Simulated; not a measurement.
Computed with an electronic-structure code on PBE0-D4/def2-TZVP structures; ΔE is electronic, products minus reactants. CCSD(T)/CBS adds triple-zeta CCSD(T) − MP2 to the extrapolated MP2 energy (def2 sets, frozen cores). Functionals use def2-TZVPP. B3LYP here is the variant with VWN-RPA as its local correlation; programs differ in this. For Ge outer-core shells are correlated without core-valence functions, which leaves a few kJ/mol of doubt a bond. Scalar relativity is left out up to krypton. One conformer a species, not always the lowest.

Consider the formal exchange of groups at the Si–C bond: `F[SiH](F)/C=C\[SiH3]` + `[CH3][GeH3]` → `F[SiH](F)[CH2][GeH3]` + `C=C[SiH3]`.

(1) Is it downhill or uphill in electronic energy at CCSD(T)/CBS, and by how much? (Estimate.)

(2) What do these levels give: B2PLYP, B3LYP, SCS-MP2/def2-TZVPP, SCS-MP2/def2-QZVPP, MP2/CBS(def2), CCSD/CBS(def2)? (Estimate.)

Largest T1 diagnostic among the species: 0.012.

Answers

(1) Computed: Downhill: ΔE = -4.2 kcal/mol.

(2) The calculation gave: B2PLYP -3.7, B3LYP -3.4, SCS-MP2/def2-TZVPP -4.0, SCS-MP2/def2-QZVPP -4.1, MP2/CBS(def2) -4.4, CCSD/CBS(def2) -4.4 kcal/mol.

Wall times of runs on species here: PBE0-D4/def2-TZVP vibrational analysis (2 runs), 65 to 84 s each. They ran on 2 threads (processor not recorded). Development build of the program.
